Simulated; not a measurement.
The astatine ion At+, configuration [Hg] 6p4. Method: scalar-relativistic Kohn-Sham, PBEsol, spin-polarised, spherical densities, finite nucleus; open shells are filled with parallel spins first (spin-orbit coupling, left out, can overturn this in heavy ions); Fermi nuclear charge, rms radius 5.5391 fm; hard spherical wall at 20 bohr; computed with a radial shooting solver on a logarithmic mesh with Libxc functionals.

Unscreened Slater integrals over Kohn-Sham orbitals (hartree). They are taken over the spin-up orbitals. Empty in this configuration: 7s.

\begin{tabular}{lr}
integral & value \\ \hline
F0(6p,6p) & 0.36654 \\
F2(6p,6p) & 0.19946 \\
F0(6p,6s) & 0.40579 \\
G1(6p,6s) & 0.24972 \\
F0(6p,5d) & 0.45190 \\
F2(6p,5d) & 0.14153 \\
G1(6p,5d) & 0.049407 \\
G3(6p,5d) & 0.043477 \\
F0(6p,7s) & 0.22133 \\
G1(6p,7s) & 0.026450 \\
F0(6s,6s) & 0.46750 \\
F0(6s,5d) & 0.55399 \\
G2(6s,5d) & 0.10725 \\
F0(6s,7s) & 0.22817 \\
G0(6s,7s) & 0.010763 \\
F0(5d,5d) & 0.80232 \\
F2(5d,5d) & 0.42212 \\
F4(5d,5d) & 0.28391 \\
F0(5d,7s) & 0.23837 \\
G2(5d,7s) & 0.010048 \\
F0(7s,7s) & 0.18184 \\
\end{tabular}

Derived for the open shells (J is the average intra-shell exchange parameter used in DFT+U). 6p: J = F2/5 = 0.03989 hartree.

Cost: the calculation behind this took 0.32 s on one thread (processor not recorded).
